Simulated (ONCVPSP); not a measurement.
# At (Z = 85): one change to an ONCV potential, before and after

- Element: astatine (At)
- Generator: ONCVPSP 4.0.1
- Type: optimised norm-conserving Vanderbilt (ONCV)
- Functional: PBE
- Relativity: fully relativistic
- Frozen core: [Kr] 4d10 4f14
- Valence charge: 25
- Reference configuration: 5s2 5p6 5d10 6s2 6p4.5 (charge +0.5)
- Partial waves: 5s+6s: rc 1.35 bohr, ncon 3, nbas 7, qcut 11 1/bohr, 2 projectors; 5p+6p: rc 1.25 bohr, ncon 4, nbas 7, qcut 11.2 1/bohr, 2 projectors; 5d: rc 1.65 bohr, ncon 4, nbas 9, qcut 10.7 1/bohr, 2 projectors, debl 2.1 Ha
- Local potential: polynomial inside 0.90 bohr (lpopt 5, dvloc0 4 Ha)
- Core correction: Teter function, fcfact 4.25, rcfact 1.25

Open shells are filled in proportion to 2j + 1.

Change: all radii but the core radius scaled by about 0.95 (s 1.28, p 1.18, d 1.56 bohr); local potential polynomial inside 0.84 bohr (lpopt 5, dvloc0 4 Ha).

Cutoffs: the cutoffs (Ha) at which the residual kinetic energy of the hardest occupied pseudo-wave falls to 1 and 0.1 mHa per electron; they do not see the model core or the augmentation charge, which bear on the density cutoff. Errors are all-electron minus pseudo energies relative to the spin-unpolarised reference configuration.

How do hardness, ghosts and transferability respond?

The potential gets neither clearly harder nor softer (47 Ha and 54 Ha → 50 Ha and 57 Ha); the lowest positive-energy flag moves from s at 119.7 eV to s at 33.7 eV; of the 4 tests that both files solve, the error grows in 1 and shrinks in 0 by more than 15 % and 0.3 meV (median size 1.0 → 1.1 meV); neither file shows a bound ghost.

| quantity | base | changed |
| --- | --- | --- |
| cutoff, loose | 47 Ha | 50 Ha |
| cutoff, tight | 54 Ha | 57 Ha |
| loose cutoff by channel | s 42 Ha, p 47 Ha, d 33 Ha | s 43 Ha, p 50 Ha, d 33 Ha |
| bound ghosts | none | none |
| GHOST(+) flags under 300 eV | s at 119.7 eV | s at 33.7 eV |
| error for 5s2 5p6 5d10 6s2 6p5, meV [ΔE -4.37 eV] | -0.4 | -0.4 |
| error for 5s2 5p6 5d10 6s2 6p4, meV [ΔE 6.33 eV] | +0.5 | +0.5 |
| error for 5s2 5p6 5d10 6s2 6p3, meV [ΔE 25.26 eV] | +1.5 | +1.7 |
| error for 5s2 5p6 5d10 6s2 6p1, meV [ΔE 90.58 eV] | +3.6 | +4.9 |
| rms error of d²Exc/dni dnj with the model core, mHa | 4.35 | 4.43 |

Of two timed runs behind this, the shorter needed 8.2 s of wall time and the longer 8.3 s, on one thread (processor not recorded).
